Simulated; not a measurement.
Calculation: PBE0-D3(BJ)/def2-SVP // PBE-D3(BJ)/def2-SVP. Isolated molecules, 0 K electronic values unless said otherwise. One relaxed conformer stands for a flexible species; it need not be the lowest.  In the def2 sets, heavy atoms carry core potentials.

Reference species: football cage [(HSn)11(methylSn)O14(OH)6]2+, six-coordinate site (charge +2, multiplicity 1).

| Item | Result |
|---|---|
| HOMO–LUMO gap | 5.76 eV |
| HOMO | -13.21 eV |
| vertical electron affinity (Delta-SCF) | 6.42 eV |

Changed species: football cage [(HSn)11(allylSn)O14(OH)6]2+, six-coordinate site (Y = allyl; the reference has Y = methyl).

Task: Give the shifts of the HOMO–LUMO gap, HOMO and vertical electron affinity (Delta-SCF).

Result: the HOMO–LUMO gap drops by 1.50 eV, to 4.26 eV; the HOMO increases by 1.50 eV, to -11.71 eV; the vertical electron affinity (Delta-SCF) goes up by 0.02 eV, to 6.44 eV.
